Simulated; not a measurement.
Computed order of ionisation of oganesson. At each step one electron was removed from each of the four highest sub-shells of the ion before, moves of one valence electron (up to charge 6) and the configuration listed by NIST were tried, and the lowest configuration was kept. Code: a radial shooting solver on a logarithmic mesh with Libxc functionals. Model: scalar-relativistic Kohn-Sham, PBEsol, spin-polarised, spherical densities, finite nucleus; Fermi nuclear charge, rms radius of each element as measured or else 0.836 A^(1/3) + 0.57 fm. Open shells are filled with parallel spins first.

species  lowest configuration found  margin to the next tried (eV)  IE (eV)
Og           [Rn] 5f14 6d10 7s2 7p6                              -   10.736
Og+          [Rn] 5f14 6d10 7s2 7p5                         21.752   18.324
Og2+         [Rn] 5f14 6d10 7s2 7p4                         22.810   26.352
Og3+         [Rn] 5f14 6d10 7s2 7p3                         24.035   37.451
Og4+         [Rn] 5f14 6d10 7s2 7p2                         22.612   46.725
Og5+         [Rn] 5f14 6d10 7s2 7p1                         24.293   56.163
Og6+             [Rn] 5f14 6d10 7s2                         26.262   94.246
Og7+             [Rn] 5f14 6d10 7s1                         12.974   108.11
Og8+                 [Rn] 5f14 6d10                         13.564   137.12
Og9+                  [Rn] 5f14 6d9                         79.498   154.41
Og10+                 [Rn] 5f14 6d8                         80.866   172.04
Og11+                 [Rn] 5f14 6d7                         82.285   189.96
Og12+                 [Rn] 5f14 6d6                         83.761   208.10
Og13+                 [Rn] 5f14 6d5                         85.298   232.20

Open shells are spherical and high-spin; term and fine-structure splittings are not resolved. Spin-orbit splitting is averaged out at the scalar-relativistic level.

Timing: 15 timed runs behind this needed 0.37 to 4.5 s of wall time each (median 0.42 s), on one thread (processor not recorded).
